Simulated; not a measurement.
Values are calculated unless marked as measured or tabulated.
Cd II, configuration [Kr] 4d10 5s1 (the NIST ground configuration).

Code: a radial shooting solver on a logarithmic mesh with Libxc functionals. Model: scalar-relativistic Kohn-Sham, SCAN, spin-polarised, spherical densities, finite nucleus; open shells are filled with parallel spins first (spin-orbit coupling, left out, can overturn this in heavy ions); meta-GGA in the generalised Kohn-Sham scheme; Fermi nuclear charge, rms radius 4.6087 fm.

Energy parts (eV):
part                       energy
total                 -152257.665
kinetic                158436.488
electron-nucleus      -367711.307
Hartree                 61236.886
exchange-correlation    -4219.733

Orbitals (lengths in bohr, moments of r in powers of bohr):
1s up: occ. 1; eigenvalue (eV) -26584.55; <r^4> 4.072e-06; <r> 0.03040; <1/r> 50.63
1s down: occ. 1; eigenvalue (eV) -26584.51; <r^4> 4.072e-06; <r> 0.03040; <1/r> 50.63
2s up: occ. 1; eigenvalue (eV) -3969.860; <r^4> 0.0007170; <r> 0.1316; <1/r> 11.54
2s down: occ. 1; eigenvalue (eV) -3969.863; <r^4> 0.0007170; <r> 0.1316; <1/r> 11.54
2p up: occ. 3; eigenvalue (eV) -3559.439; <r^4> 0.0005159; <r> 0.1149; <1/r> 11.11
2p down: occ. 3; eigenvalue (eV) -3559.431; <r^4> 0.0005159; <r> 0.1149; <1/r> 11.11
3s up: occ. 1; eigenvalue (eV) -753.4316; <r^4> 0.03269; <r> 0.3574; <1/r> 4.076
3s down: occ. 1; eigenvalue (eV) -753.4143; <r^4> 0.03268; <r> 0.3574; <1/r> 4.076
3p up: occ. 3; eigenvalue (eV) -617.5696; <r^4> 0.03499; <r> 0.3566; <1/r> 3.875
3p down: occ. 3; eigenvalue (eV) -617.5479; <r^4> 0.03499; <r> 0.3565; <1/r> 3.875
3d up: occ. 5; eigenvalue (eV) -405.8906; <r^4> 0.03318; <r> 0.3347; <1/r> 3.641
3d down: occ. 5; eigenvalue (eV) -405.8711; <r^4> 0.03317; <r> 0.3347; <1/r> 3.641
4s up: occ. 1; eigenvalue (eV) -117.9140; <r^4> 1.163; <r> 0.8815; <1/r> 1.562
4s down: occ. 1; eigenvalue (eV) -117.9278; <r^4> 1.161; <r> 0.8819; <1/r> 1.561
4p up: occ. 3; eigenvalue (eV) -77.9140; <r^4> 1.780; <r> 0.9621; <1/r> 1.409
4p down: occ. 3; eigenvalue (eV) -77.9389; <r^4> 1.754; <r> 0.9612; <1/r> 1.409
4d up: occ. 5; eigenvalue (eV) -20.9754; <r^4> 8.053; <r> 1.282; <1/r> 1.055
4d down: occ. 5; eigenvalue (eV) -20.7070; <r^4> 7.143; <r> 1.257; <1/r> 1.070
5s up: occ. 1; eigenvalue (eV) -13.8972; <r^4> 92.13; <r> 2.604; <1/r> 0.4882

The highest occupied level is 5s up at -13.897 eV. The spin density at the nucleus is 28.13 e/bohr^3 (1s 0.14, 2s 0.11, 3s 0.04, 4s 0.59, 5s 27.24). Summed over all electrons, <r^2> = 37.93 bohr^2, which gives a Langevin (diamagnetic) susceptibility term of -30 x 10^-6 cm^3/mol. For comparison, the ionisation energy in NIST's Atomic Spectra Database is 16.908 eV (measured). In exact Kohn-Sham theory the highest level is minus the ionisation energy, but local and semilocal functionals leave it too shallow, through self-interaction and a potential that decays too fast; potentials with the right tail come closer.

Empty levels of this run are not shown, since the potential may be unsettled where no density lies.

Time and hardware: the calculation behind this took 0.37 s on one thread (processor not recorded).
